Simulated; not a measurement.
Effect of the nuclear size on the rutherfordium ion Rf+, [Rn] 5f14 6d1 7s2. Calculated with a radial shooting solver on a logarithmic mesh with Libxc functionals: Dirac Kohn-Sham, BLYP, spin-unpolarised, spherical densities, finite nucleus; open shells fill j = l - 1/2 first; Fermi nuclear charge, rms radius 5.95 fm. The rms radius is varied about that value; shifts are against it.

rms radius (fm)  total energy shift (eV)  density at nucleus (e/bohr^3)  1s1/2 shift (meV)  2s1/2 shift (meV)  6s1/2 shift (meV)  6p1/2 shift (meV)  7s1/2 shift (meV)  6d3/2 shift (meV)  7p1/2 (empty) shift (meV)
5.3162                              -241                      1.875e+07             -89400             -17300              -64.3              -2.23              -5.52               3.92                       1.15
5.4889                              -177                       1.83e+07             -65400             -12600              -47.0              -1.64              -4.04               2.87                      0.844
5.9532                                 0                      1.719e+07              0.000              0.000              0.000              0.000              0.000              0.000                      0.000
6.4949                               210                      1.609e+07              77900              15000               55.9               1.98               4.80              -3.42                      -1.00
6.5902                               248                      1.591e+07              91700              17700               65.8               2.34               5.66              -4.02                      -1.18

Slopes of the eigenvalues against <r^2> in GHz/fm^2, as finite differences over the two radii next to the reference (eigenvalue slopes, not the field-shift constants of lines): 1s1/2 2870000, 2s1/2 555000, 6s1/2 2060, 6p1/2 72.6, 7s1/2 177, 6d3/2 -126, 7p1/2 (empty) -37.0.

Timing: 5 timed runs behind this needed 0.17 to 0.19 s of wall time each (median 0.18 s), on one thread (processor not recorded).
